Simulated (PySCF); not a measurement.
States of one metal complex from SC-NEVPT2 in the d shell, PySCF, above the ground state:

| 2S+1 | degeneracy | energy / cm⁻¹ | f (electric dipole) |
| --- | --- | --- | --- |
| 4 | 1 | 0 | – |
| 2 | 2 | 13407 | – |
| 2 | 3 | 13868 | – |
| 2 | 3 | 21386 | – |
| 4 | 3 | 32703 | 0 |
| 4 | 3 | 39086 | 0 |
| 2 | 1 | 43305 | – |
| 2 | 3 | 44682 | – |
| 2 | 3 | 45476 | – |
| 2 | 2 | 46900 | – |
| 2 | 3 | 49403 | – |
| 2 | 3 | 52770 | – |

Problem. Which of these complexes, all computed at model or optimised geometries, gave the data?
A. CoBr2 (d7, linear)
B. [V(CN)5]3- (d3, square pyramidal)
C. [TcF6]2- (d3, octahedral)
D. [Cr(H2O)4]3+ (d3, tetrahedral)

Solution. C. [TcF6]2- (d3, octahedral) has 4A2g, then 2Eg at 13407, 2T1g at 13868 cm⁻¹ (NEVPT2). The others: [V(CN)5]3- (d3, square pyramidal) has 4B1, then 4E at 8164, 2A1 at 12082 cm⁻¹ (NEVPT2); CoBr2 (d7, linear) has 4Φg, then 4Δg at 833, 4Πg at 1653 cm⁻¹ (NEVPT2); [Cr(H2O)4]3+ (d3, tetrahedral) has 4E (from 4T1), then 4A2 (from 4T1) at 2072, 4B2 (from 4T2) at 4535 cm⁻¹ (NEVPT2).

The d shell alone is too small an active space for [TcF6]2- (an active orbital has only 0.68 squared overlap with the free ion's shell): its levels, fitted parameters, g values and moments show what this model gives and aren't sound predictions.

On [TcF6]2-: No frequencies were computed for the optimised geometry. Charge-transfer states lie outside this active space and may come lower than some of these levels. NEVPT2 on the d shell alone tends to put d–d bands too high for such charged or covalently bound ions.

Timing: 4 timed runs behind this (inputs of 3 to 13 atoms) took 7.1 to 19 s of wall time each, on one thread of various AMD EPYC and Arm Neoverse processors. The hosts were shared, so the times are rough.
